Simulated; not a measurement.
Tm I, 69 electrons, occupied as [Xe] 4f13 6s2. Calculated with a radial shooting solver on a logarithmic mesh with Libxc functionals: scalar-relativistic Kohn-Sham, revPBE, spin-polarised, spherical densities, finite nucleus; open shells are filled with parallel spins first (spin-orbit coupling, left out, can overturn this in heavy ions); Fermi nuclear charge, rms radius 5.2256 fm.

Normalised radial functions P(r) = r R(r), r in bohr:

r	6s up
0.0007287	0.0106
0.001187	0.0155
0.001934	0.0223
0.00315	0.0308
0.005132	0.0397
0.008361	0.0448
0.01362	0.0377
0.02219	0.0076
0.03614	-0.0433
0.05888	-0.0698
0.09592	0.0008
0.155	0.1002
0.2525	-0.0076
0.4114	-0.1459
0.6702	0.1037
1.092	0.2210
1.779	-0.1802
2.897	-0.5362
4.72	-0.4447
7.689	-0.1407
12.53	-0.0136
20.41	-0.0002

6s up: eigenvalue -3.833 eV, 5 radial nodes at r = 0.0241, 0.0956, 0.248, 0.577, 1.49 bohr, <r> = 3.99 bohr, 90 % of the charge inside 5.95 bohr.

Empty levels of this run are not shown, since the potential may be unsettled where no density lies.

Timing: the run behind this took 0.88 s (wall time) on one thread (processor not recorded).
